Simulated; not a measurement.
Values are calculated unless marked as measured or tabulated.
Species: Th XXXV. Configuration: [Kr] 4d10 4f9 7p1 (not the ground configuration). Code: a radial shooting solver on a logarithmic mesh with Libxc functionals. Model: Dirac Kohn-Sham, PBEsol, spin-unpolarised, spherical densities, finite nucleus; open shells fill j = l - 1/2 first; Fermi nuclear charge, rms radius 5.7848 fm.

Spin-orbit splittings of the eigenvalues, e(l+1/2) - e(l-1/2), with zeta = 2 splitting/(2l+1) and mean radii in bohr:

shell  occ.  splitting (eV)  zeta (eV)  <r> j=l-1/2  <r> j=l+1/2
2p        6            3433       2289      0.04745      0.05740
3p        6           790.9      527.3       0.1427       0.1604
3d       10           162.7      65.10       0.1384       0.1437
4p        6           219.8      146.6       0.3205       0.3521
4d       10           42.60      17.04       0.3448       0.3538
4f        9           11.86      3.389       0.3319       0.3359
7p        1           21.07      14.05        1.449        1.512

Timing: the run behind this took 0.09 s of wall time on one thread (processor not recorded).
